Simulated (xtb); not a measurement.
Input for xtb:
```
$ xtb mol.xyz --gfn 0 --uhf 1 --etemp 1000 --json

# file mol.xyz
8

O     -2.00932597    -0.50814145     0.19200975
C     -0.86567464    -0.59712044    -0.51356741
C      0.37195730     0.06856879    -0.06899920
F      0.25774762     0.51882341     1.19521870
F      1.45011722    -0.73759296    -0.10871849
F      0.71770819     1.14716381    -0.82000509
H     -1.86542218    -0.05361793     1.03625523
H     -0.92782338    -1.06548872    -1.47538970
```

**Question.** What total energy (a free energy at this electronic temperature) does GFN0-xTB (xtb) give?

**Answer.** -20.1311 Eh

**Question.** What is the computed partial charges in atom order (GFN0-xTB)?

**Answer.** O1 -0.41, C2 -0.10, C3 0.73, F4 -0.26, F5 -0.25, F6 -0.25, H7 0.34, H8 0.19
